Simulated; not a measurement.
Abstraction of Br: SiH(CH3)2Br + CH3 → SiH(CH3)2 + CH3Br

Species: SiH(CH3)2Br, singlet; CH3 `[CH3]`, doublet; SiH(CH3)2, doublet; CH3Br (bromomethane) `CBr`, singlet. A radical takes Br: the energy is the difference in strength between the Si–Br bond broken and the C–Br bond made.

Shapes, held fixed at every level: PBE0-D4/def2-TZVP. Programs: an electronic-structure code. The zero-point and thermal change to 298 K, harmonic and unscaled (PBE0-D4/def2-TZVP), is +8.6 kJ/mol.

(1) Estimate ΔH(298 K) of this reaction.

## Answers

(1) The highest level, CCSD(T)/def2-TZVPP, gives ΔH(298 K) = +117.7 kJ/mol; the levels span +99.4 to +144.1. The column of differences is taken from that level and isn't an error. No measured value is set beside it here. Open shells run unrestricted. Relativity is left out for Br. Outer-core shells of Br are correlated, in sets that cover them unevenly. Core time is wall time times threads, on shared x86 and Arm servers, and rough.

```csv
level,kind,ΔH(298 K) (kJ/mol),less CCSD(T)/def2-TZVPP,core time (sum over the molecules)
MP2/def2-TZVPP,perturbation theory,+118.9,+1.2,–
HF/def2-SVP,Hartree–Fock,+144.1,+26.4,–
PBE-D4/def2-TZVPP,GGA,+99.4,-18.3,20 s
r2SCAN-D4/def2-TZVPP,meta-GGA,+124.0,+6.3,36 s
B3LYP-D4/def2-TZVPP,global hybrid,+115.7,-2.0,33 s
PBE0-D4/def2-TZVPP,global hybrid,+112.2,-5.5,23 s
CCSD(T)/def2-TZVPP,coupled cluster or CI,+117.7,0.0,29 min
```

Cost: 28 timed runs behind this (inputs of 4 to 11 atoms) took 0.35 s to 11 min of wall time each (median 3.3 s), on 2 to 4 threads of Intel Xeon at 2.6 GHz (where recorded). Some hosts were shared with other jobs. The program was a development build.
